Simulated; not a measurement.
Species: Er2+. Configuration: [Kr] 4d10 4f12 5s1.5 5p6 6s0.5 (fractional occupations, a model configuration). Method: scalar-relativistic Kohn-Sham, r2SCAN, spin-polarised, spherical densities, finite nucleus; open shells are filled with parallel spins first (spin-orbit coupling, left out, can overturn this in heavy ions); meta-GGA in the generalised Kohn-Sham scheme; Fermi nuclear charge, rms radius 5.2516 fm; computed with a radial shooting solver on a logarithmic mesh with Libxc functionals.

X-ray form factor f0, the Fourier transform of the density (f0(0) = 66):

| sin(theta)/lambda (1/angstrom) | f0 (electrons) |
|---|---|
| 0.05 | 65.260 |
| 0.1 | 63.241 |
| 0.15 | 60.379 |
| 0.2 | 57.079 |
| 0.25 | 53.629 |
| 0.3 | 50.229 |
| 0.4 | 44.019 |
| 0.5 | 38.797 |
| 0.6 | 34.421 |
| 0.8 | 27.506 |
| 1 | 22.551 |
| 1.25 | 18.551 |
| 1.5 | 16.066 |
| 2 | 12.574 |

Cost: the run behind this needed 0.4 s (wall time) on one thread (processor not recorded).
